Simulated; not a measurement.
Geometry (Å), basis def2-SVP:
```xyz
2

Ag     0.00000     0.00000    -0.31683
F      0.00000     0.00000     1.65454
```

Output of a run of the program:

```
WARN dft: RAYON_NUM_THREADS=1 ignored (pool sized by the plan → 1); use --threads N
Functional definition: HF
integrals: 0.02 GiB planned
456 factors; integrals over basis functions are off by at most 6.3e-4 eV
mean field: 0.10 GiB planned
mean field evaluation 1: about -6664.8961 eV, gradient 3.2e1 eV
mean field evaluation 2: about -6664.9878 eV, gradient 3.2e1 eV
mean field evaluation 4: about -6668.6710 eV, gradient 3.5e0 eV
mean field evaluation 8: about -6669.5112 eV, gradient 1.0e0 eV
mean field evaluation 16: about -6669.5558 eV, gradient 4.8e-5 eV
mean field evaluation 32: about -6669.7216 eV, gradient 6.9e-6 eV
mean field evaluation 64: about -6669.5558 eV, gradient 3.1e-5 eV
mean field evaluation 96: about -6668.6597 eV, gradient 8.1e0 eV
mean field evaluation 128: about -6669.7216 eV, gradient 2.3e-5 eV
mean field evaluation 160: about -6669.5558 eV, gradient 3.8e-6 eV
mean field evaluation 192: about -6657.3416 eV, gradient 2.9e1 eV
mean field evaluation 224: about -6664.1262 eV, gradient 1.3e1 eV
mean field evaluation 256: about -6664.8184 eV, gradient 2.9e-2 eV
mean field evaluation 288: about -6664.8292 eV, gradient 6.2e-2 eV
mean field evaluation 320: about -6664.3383 eV, gradient 3.8e0 eV
mean field evaluation 352: about -6664.4176 eV, gradient 2.3e-2 eV
mean field evaluation 384: about -6663.5473 eV, gradient 1.2e1 eV
mean field evaluation 416: about -6664.1490 eV, gradient 7.0e-3 eV
mean field evaluation 448: about -6664.2908 eV, gradient 4.0e-1 eV
mean field evaluation 480: about -6666.0902 eV, gradient 7.1e-1 eV
mean field evaluation 512: about -6666.1361 eV, gradient 1.0e-3 eV
mean field evaluation 544: about -6669.7216 eV, gradient 3.8e-3 eV
mean field evaluation 576: about -6661.0714 eV, gradient 3.1e1 eV
mean field evaluation 608: about -6664.8304 eV, gradient 1.1e-1 eV
mean field evaluation 640: about -6665.8303 eV, gradient 1.5e0 eV
mean field evaluation 672: about -6665.0585 eV, gradient 2.9e0 eV
mean field -6669.72164305 eV, -245.1077494824 hartree, gradient 2.8e-6 eV, S^2 0.754076; 10 other end points of the search recorded, 0 dependent functions left out
determinant -6669.72164305 eV, -245.1077494824 hartree, with singles and doubles -6679.62012483 eV, -245.4715119785 hartree
determinant -6669.55578978 eV, -245.1016544871 hartree, with singles and doubles -6679.65824941 eV, -245.4729130310 hartree
determinant -6669.72164305 eV, -245.1077494824 hartree, with singles and doubles -6679.62661865 eV, -245.4717506218 hartree
determinant -6669.55578978 eV, -245.1016544871 hartree, with singles and doubles -6679.66189120 eV, -245.4730468642 hartree
5 core orbitals not correlated
reference -6669.55578978 eV, -245.1016544871 hartree; 9, 8 occupied and 31, 32 virtual orbitals, 456 factors
second order -9.83336766 eV of doubles, -0.00000000 eV of singles
coupled cluster: 0.14 GiB planned
cycle   1  -10.10610259 eV  change   -1.2e-6 eV  update   1.7e-6
perturbative correction -0.19109479 eV, -0.0070226039 hartree
Total energy: -6679.85298716 eV, -245.4800695111 hartree
```

Q: Write an input that produces this run.

A: This is not unique; one that fits is 
Input:
```yaml
crystal:
  periodic: [false, false, false]
  atoms:
    - {symbol: Ag, position_ang: [-0.00000000, -0.00000000, -0.31682699]}
    - {symbol: F, position_ang: [0.00000000, 0.00000000, 1.65454095]}
basis:
  gaussian:
    orbitals: def2-SVP
total_charge: 1
magnetization: {spin_polarized: true, initial_magnetization: 1}
correlation: {method: ccsd_t, electrons: outside_noble_gas}
```
